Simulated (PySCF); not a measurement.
acetic acid (C$_{2}$H$_{4}$O$_{2}$), singlet, at a GFN2-xTB geometry; HF/3-21G (PySCF).

Starting point, a job that works:

PySCF was given this input:
```python
from pyscf import gto, scf

mol = gto.M(
    atom='''
C    -0.00315599    0.15499744    0.00211695
O     0.17039265    1.34242476    0.01690963
O    -1.22753391   -0.39207402    0.00355055
H    -1.90744240    0.29943580    0.01779441
C     1.07040744   -0.89412184   -0.01979608
H     2.04770176   -0.42261924   -0.02046975
H     0.96302272   -1.53432562    0.85236222
H     0.95033928   -1.51055050   -0.90729357
''',
    basis='3-21g',
    verbose=4,
)

mf = scf.RHF(mol)
mf.kernel()
```

It converges to -226.53372 Eh.

Edit:
```diff
 mf = scf.RHF(mol)
+mf.max_cycles = 200
+mf.conv_tol = 1e-2
 mf.kernel()
```

Task: What happens when this is run?

Result: mf.max_cycles is no attribute (max_cycle is), and conv_tol is loose. The run ends without an error, but with the wrong result: -226.53358 Eh against -226.53372 Eh for the correct input (0.086 kcal/mol).

Edit:
```diff
     atom='''
-C    -0.00315599    0.15499744    0.00211695
-O     0.17039265    1.34242476    0.01690963
-O    -1.22753391   -0.39207402    0.00355055
-H    -1.90744240    0.29943580    0.01779441
-C     1.07040744   -0.89412184   -0.01979608
-H     2.04770176   -0.42261924   -0.02046975
-H     0.96302272   -1.53432562    0.85236222
-H     0.95033928   -1.51055050   -0.90729357
+C    -0.00596396    0.29290271    0.00400046
+O     0.32199544    2.53681514    0.03195457
+O    -2.31970290   -0.74091252    0.00670957
+H    -3.60454373    0.56585165    0.03362656
+C     2.02277690   -1.68964540   -0.03740917
+H     3.86959551   -0.79863462   -0.03868222
+H     1.81984919   -2.89945521    1.61073115
+H     1.79588096   -2.85452674   -1.71453636
 ''',
```

Task: Predict the outcome of the edited job.

Result: Coordinates in bohr were typed where the program reads ångström. The run ends without an error, but with the wrong result: -225.21484 Eh against -226.53372 Eh for the correct input (827.6 kcal/mol). Signs: nuclear repulsion 64.38 Eh in place of 121.65 Eh.

Edit:
```diff
-O    -1.22753391   -0.39207402    0.00355055
+0    -1.22753391   -0.39207402    0.00355055
```

Task: What does the program do after this edit?

Result: The element symbol of atom 3 was typed as 0. The program stops before any SCF cycle: `pyscf.lib.exceptions.BasisNotFoundError: Basis set not found for X in 3-21g`.

Edit:
```diff
+O    -1.22753391   -0.39207402    0.00355055
```

Task: Predict the outcome of the edited job.

Result: The line of atom 3 was pasted twice. The program stops before any SCF cycle: `RuntimeError: Ill geometry`.

Edit:
```diff
     basis='3-21g',
+    spin=2,
 )
-mf = scf.RHF(mol)
+mf = scf.UHF(mol)
 mf.kernel()
```

Task: Predict the outcome of the edited job.

Result: The spin was typed as 2, another state of the same parity. The run ends without an error, but with the wrong result: -226.37217 Eh against -226.53372 Eh for the correct input (101.4 kcal/mol). Signs: electrons (alpha, beta) 17, 15 in place of 16, 16; <S^2> 2.01 in place of 0.00.
